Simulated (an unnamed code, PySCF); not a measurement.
Gas-phase reaction R1 + R2 → P1, each structure at its B3LYP-D3(BJ)/def2-TZVP stationary point, reached from a drawn start (curvature not checked).
R1, H2O (SMILES O) (charge 0, multiplicity 1):
```xyz
3

O      0.0000     0.0000     0.3896
H      0.0000     0.7650    -0.1949
H      0.0000    -0.7650    -0.1949
```
R2, ClCuH2O (SMILES O.[Cl][Cu]) (charge 0, multiplicity 1):
```xyz
5

Cl    -3.070     0.000     0.000
Cu    -0.980     0.000     0.000
O      0.980     0.000     0.000
H      1.535    -0.216     0.755
H      1.535     0.216    -0.755
```
P1, ClCuH4O2 (SMILES O.O.[Cl][Cu]) (charge 0, multiplicity 1, Z-matrix in Å and degrees):
```
O
H 1 0.9636
H 1 0.9735 2 105.73
H 1 1.8175 2 122.18 3 -121.23
O 4 0.9876 1 150.47 2 113.84
H 5 0.9641 4 107.99 1 123.56
Cu 5 1.9728 6 118.06 4 106.32
Cl 7 2.1047 5 155.62 6 -114.57
```

P less R. No zero-point or thermal terms; no spin–orbit coupling. One arrangement of each flexible species, with no search for the lowest. No counterpoise correction.

Correlated levels freeze the cores.

The values were computed with the unnamed code (Gaussian basis) for Hartree–Fock, density functionals and correlated methods; PySCF for the D3/D4 terms. No computed number here is a measurement.

Total energies in hartree:

```tsv
structure	PBE/def2-TZVPPD	B3LYP-D3(BJ)/def2-TZVPPD	CCSD(T)/def2-TZVPPD
R1	-76.383563	-76.470022	-76.340648
R2	-2176.769090	-2177.353368	-2175.542362
P1	-2253.171900	-2253.843015	-2251.902442
```

**Question.** Work out the reaction energy at each level in kJ/mol (1 hartree = 2625.49964 kJ/mol), and say how far PBE/def2-TZVPPD lies from CCSD(T)/def2-TZVPPD.

**Answer.** 
- PBE/def2-TZVPPD: (-2253.171900) − (-76.383563) − (-2176.769090) = -0.019247 hartree = -50.5 kJ/mol
- B3LYP-D3(BJ)/def2-TZVPPD: (-2253.843015) − (-76.470022) − (-2177.353368) = -0.019625 hartree = -51.5 kJ/mol
- CCSD(T)/def2-TZVPPD: (-2251.902442) − (-76.340648) − (-2175.542362) = -0.019432 hartree = -51.0 kJ/mol
PBE/def2-TZVPPD less CCSD(T)/def2-TZVPPD: 0.5 kJ/mol. CCSD(T)/def2-TZVPPD is the level counted from, the highest shown, and no exact or measured value.

The unnamed code is a program for electronic structure.
